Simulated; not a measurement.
```yaml
crystal:
  periodic: [false, false, false]
  atoms:
    - {symbol: C, position_ang: [-0.842692, -4.307012, -0.231163]}
    - {symbol: Si, position_ang: [-2.604252, -3.077949, 0.396693]}
    - {symbol: Si, position_ang: [-2.713390, -1.727321, -1.935586]}
    - {symbol: C, position_ang: [-2.829713, -1.627528, -0.247214]}
    - {symbol: Si, position_ang: [-4.450008, -0.872507, 0.380495]}
    - {symbol: C, position_ang: [-4.455082, 1.154124, -0.147349]}
    - {symbol: Si, position_ang: [0.514894, -3.243592, 0.457282]}
    - {symbol: C, position_ang: [0.740117, -3.371617, 2.337693]}
    - {symbol: Si, position_ang: [0.369562, -1.375402, -2.443875]}
    - {symbol: C, position_ang: [-1.051807, -0.576596, -2.812674]}
    - {symbol: C, position_ang: [0.378986, -1.594859, -0.056502]}
    - {symbol: Si, position_ang: [-1.214885, -0.537412, 0.368912]}
    - {symbol: Si, position_ang: [0.466114, -1.184771, 2.772895]}
    - {symbol: C, position_ang: [-1.120304, -0.295286, 2.280438]}
    - {symbol: Si, position_ang: [-1.290862, 1.059927, -2.166677]}
    - {symbol: C, position_ang: [-1.071831, 0.913707, -0.257246]}
    - {symbol: Si, position_ang: [-2.842699, 2.172058, 0.140115]}
    - {symbol: Si, position_ang: [-1.316710, 1.271614, 2.821410]}
    - {symbol: C, position_ang: [-2.974304, 1.774620, 2.171273]}
    - {symbol: Si, position_ang: [3.585149, -1.246798, -2.145765]}
    - {symbol: C, position_ang: [2.455404, -0.546230, -2.957928]}
    - {symbol: C, position_ang: [3.414214, -1.645566, -0.401047]}
    - {symbol: Si, position_ang: [2.234398, -0.645288, 0.271846]}
    - {symbol: C, position_ang: [1.871703, -0.580793, 2.164575]}
    - {symbol: Si, position_ang: [1.923614, 1.438095, -1.992862]}
    - {symbol: C, position_ang: [0.184068, 2.067041, -2.794814]}
    - {symbol: C, position_ang: [2.113080, 1.045278, -0.343607]}
    - {symbol: Si, position_ang: [0.364061, 2.267095, 0.189412]}
    - {symbol: Si, position_ang: [2.061765, 1.295369, 2.754749]}
    - {symbol: C, position_ang: [0.520322, 1.652276, 2.237013]}
    - {symbol: Si, position_ang: [0.400770, 3.778586, -2.145585]}
    - {symbol: C, position_ang: [0.396835, 3.806175, -0.272961]}
    - {symbol: Si, position_ang: [3.561962, 2.312601, 0.395132]}
    - {symbol: C, position_ang: [3.834191, 1.916113, 2.385336]}
    - {symbol: H, position_ang: [-1.143510, -4.916627, 0.238571]}
    - {symbol: H, position_ang: [-1.029313, -4.459834, -1.187327]}
    - {symbol: H, position_ang: [-4.109291, -3.907123, -0.300835]}
    - {symbol: H, position_ang: [-2.900827, -3.505396, 1.416673]}
    - {symbol: H, position_ang: [-2.897094, -2.955139, -2.846773]}
    - {symbol: H, position_ang: [-3.656325, -0.803364, -2.789509]}
    - {symbol: H, position_ang: [-5.205460, -1.528435, -0.169462]}
    - {symbol: H, position_ang: [-4.428716, -0.853333, 1.860216]}
    - {symbol: H, position_ang: [-4.338460, 1.193165, -1.288804]}
    - {symbol: H, position_ang: [-5.084042, 1.695511, 0.219212]}
    - {symbol: H, position_ang: [1.630092, -3.999591, -0.268060]}
    - {symbol: H, position_ang: [-0.166229, -3.669432, 2.676422]}
    - {symbol: H, position_ang: [1.458121, -3.827143, 2.886281]}
    - {symbol: H, position_ang: [0.555316, -3.087942, -2.671041]}
    - {symbol: H, position_ang: [-1.224965, -0.601056, -4.059008]}
    - {symbol: H, position_ang: [0.309755, -1.485510, 4.217273]}
    - {symbol: H, position_ang: [-1.836585, -1.294012, 2.793118]}
    - {symbol: H, position_ang: [-2.247143, 2.162359, -2.840367]}
    - {symbol: H, position_ang: [-2.725766, 3.607869, -0.593686]}
    - {symbol: H, position_ang: [-1.077581, 1.416361, 4.171552]}
    - {symbol: H, position_ang: [-3.485801, 1.797458, 2.717834]}
    - {symbol: H, position_ang: [-2.637427, 3.154347, 2.713058]}
    - {symbol: H, position_ang: [3.697635, -3.024577, -2.647094]}
    - {symbol: H, position_ang: [4.710486, -0.894109, -2.482353]}
    - {symbol: H, position_ang: [1.964221, -0.726421, -4.000465]}
    - {symbol: H, position_ang: [3.578013, -2.634770, 0.327512]}
    - {symbol: H, position_ang: [4.577897, -0.958545, -0.065884]}
    - {symbol: H, position_ang: [2.437509, -1.147987, 2.220710]}
    - {symbol: H, position_ang: [3.117695, 1.730950, -2.800693]}
    - {symbol: H, position_ang: [0.536903, 1.993392, -4.043764]}
    - {symbol: H, position_ang: [2.168661, 1.213845, 4.566972]}
    - {symbol: H, position_ang: [0.387542, 3.172421, 2.865556]}
    - {symbol: H, position_ang: [-0.815571, 4.784883, -2.676642]}
    - {symbol: H, position_ang: [1.772390, 4.265153, -2.823290]}
    - {symbol: H, position_ang: [-0.707754, 4.066402, 0.201247]}
    - {symbol: H, position_ang: [1.358153, 4.276707, 0.065533]}
    - {symbol: H, position_ang: [5.058222, 1.350868, -0.250117]}
    - {symbol: H, position_ang: [3.591187, 3.167367, -0.497218]}
    - {symbol: H, position_ang: [4.461015, 1.662219, 2.547427]}
    - {symbol: H, position_ang: [3.580946, 3.082671, 2.612698]}
basis:
  gaussian: {orbitals: "6-31G*", fitting: {mean_field: def2-universal-jkfit}}
hamiltonian: {xc: {name: HF}}
scf: {omitted_lower_state_checks: [starts]}
output: {forces: true}
```

```sh
$ dft run in.yaml --threads 4 --pin off --events-out ev --progress --plain --max-ram 46080MiB --backend cuda --devices 0, --max-vram 37GiB
```

It prints (some lines left out):

```
Functional definition: HF
4171 factors; integrals over basis functions are off by at most 8.5e-2 eV
mean field evaluation 1: about -151719.0907 eV, gradient 9.7e1 eV
mean field evaluation 2: about -151736.8538 eV, gradient 6.5e1 eV
mean field evaluation 4: about -151749.0331 eV, gradient 7.8e0 eV
mean field evaluation 8: about -151749.2465 eV, gradient 4.1e-4 eV
mean field -151749.24654306 eV, -5576.6819511237 hartree, gradient 2.2e-5 eV, S^2 0.000000; 0 other end points of the search recorded, 0 dependent functions left out
reference -151749.24654306 eV, -5576.6819511237 hartree; 190, 190 occupied and 468, 468 virtual orbitals, 4171 factors
Total energy: -151749.24654306 eV, -5576.6819511237 hartree
Atom 0 force     3.322137    18.251241    -5.446750 eV/Å
Atom 1 force     3.147166    -7.982077   -11.698810 eV/Å
Atom 2 force     0.092964     1.485486    -8.681932 eV/Å
Atom 3 force     0.719987     9.608039     1.645660 eV/Å
Atom 4 force    10.185374    10.854796     6.115319 eV/Å
Atom 5 force    10.120648    -7.499778    -7.198148 eV/Å
Atom 6 force     2.504959    -5.123374    -0.524918 eV/Å
Atom 7 force    -2.159213     5.521181    -3.431272 eV/Å
Atom 8 force     7.877656    -6.402574     4.818723 eV/Å
Atom 9 force    -6.369971    -0.822625    -4.847900 eV/Å
Atom 10 force    -0.107882     5.252575    -4.457483 eV/Å
Atom 11 force     1.780907    -9.838417     4.773835 eV/Å
Atom 12 force    -3.930887    -5.965218     2.559808 eV/Å
Atom 13 force    -1.751745   -11.334191    -0.951541 eV/Å
Atom 14 force     1.261447     2.909590    -1.187384 eV/Å
Atom 15 force    -1.954569    14.790186    -6.102561 eV/Å
Atom 16 force    -0.701682    -3.066931     2.958373 eV/Å
Atom 17 force     0.928907     2.033910     0.798540 eV/Å
Atom 18 force    28.753708     7.339169   -25.452557 eV/Å
Atom 19 force     1.097324   -13.190843     3.083390 eV/Å
Atom 20 force   -15.555876     5.506149    -5.399992 eV/Å
Atom 21 force     7.807467    -1.178387     4.880003 eV/Å
Atom 22 force    -8.875878     1.042207     3.509186 eV/Å
Atom 23 force    -9.683527    20.747526    -4.772117 eV/Å
Atom 24 force     1.316455    -4.308963    -7.219254 eV/Å
Atom 25 force     4.054224    -0.428568    -1.686499 eV/Å
Atom 26 force    -0.298266     5.652485     3.310671 eV/Å
Atom 27 force     1.701672   -15.067373     6.337437 eV/Å
Atom 28 force     6.132700    -6.030991     6.579092 eV/Å
Atom 29 force    -6.790423    10.501037    -3.223878 eV/Å
Atom 30 force    -1.282321     3.585388    -4.213006 eV/Å
Atom 31 force    -1.704734     6.974622    -1.012239 eV/Å
Atom 32 force     3.448899   -12.242109     3.869012 eV/Å
Atom 33 force   -50.571176    24.936217   -15.307103 eV/Å
Atom 34 force    -6.658701   -16.248836    11.820424 eV/Å
Atom 35 force    -0.064647    -0.559355    -4.629577 eV/Å
Atom 36 force     2.183596     0.856004     0.713097 eV/Å
Atom 37 force    -3.118650    -3.962734    13.491378 eV/Å
Atom 38 force     0.615677     0.597934     1.415172 eV/Å
Atom 39 force     0.199935    -0.677638     1.425573 eV/Å
Atom 40 force   -10.404588    -7.744501    -6.531664 eV/Å
Atom 41 force    -0.296518    -0.338583    -0.231494 eV/Å
Atom 42 force    -1.939357    -0.274031     1.425299 eV/Å
Atom 43 force    -8.391351     6.165552     3.940863 eV/Å
Atom 44 force     0.138356     0.806086     0.536107 eV/Å
Atom 45 force    -2.963915    -1.564583     1.425000 eV/Å
Atom 46 force     2.675270    -1.069173     1.309405 eV/Å
Atom 47 force    -0.662695     3.127004    -0.416153 eV/Å
Atom 48 force     0.183081     0.070709     3.686783 eV/Å
Atom 49 force     0.235642     0.854571     0.235344 eV/Å
Atom 50 force     1.354999     3.487946    -1.373532 eV/Å
Atom 51 force    -0.164470    -2.031775     1.287574 eV/Å
Atom 52 force    -0.201349    -1.977975     1.415034 eV/Å
Atom 53 force    -0.435022     0.496883     2.445524 eV/Å
Atom 54 force   -26.338731    -0.377159    25.060721 eV/Å
Atom 55 force    -0.481936    -2.774563    -1.615241 eV/Å
Atom 56 force    -0.042352     2.531364     0.292510 eV/Å
Atom 57 force     8.242317     2.969446    -1.767503 eV/Å
Atom 58 force     2.476663     0.893013     1.552549 eV/Å
Atom 59 force    -0.567087     2.531852    -3.369232 eV/Å
Atom 60 force    -3.579904    -2.045090    -0.592353 eV/Å
Atom 61 force    17.804505   -16.939521     3.989355 eV/Å
Atom 62 force    -0.127614     1.972922     0.398911 eV/Å
Atom 63 force    -1.611702     0.377113     4.109054 eV/Å
Atom 64 force    -0.415555     0.391453    -3.029275 eV/Å
Atom 65 force     0.615583    -3.148927    -1.471959 eV/Å
Atom 66 force     1.887814    -1.344443     0.915392 eV/Å
Atom 67 force    -1.651669    -0.207629     1.390010 eV/Å
Atom 68 force     3.570622     0.888025    -1.260325 eV/Å
Atom 69 force    -1.907817     0.329193     0.193468 eV/Å
Atom 70 force    -2.317152     1.819907     1.044512 eV/Å
Atom 71 force     0.033105     6.992466    -4.642036 eV/Å
Atom 72 force    45.842883   -18.696145    12.166568 eV/Å
Atom 73 force     1.766283    -2.686168     0.821010 eV/Å
Dipole moment:    -1.223159     2.677410    -0.016859 e Å
Checks for a lower state left out: starts
```

Hardware: 4 threads of AMD EPYC 7R13 on a shared host and a share (37 GiB) of an NVIDIA H100 80GB HBM3. Wall time 7.5 s, peak host memory 2.7 GiB.

The 6-31G sets use Cartesian d functions.
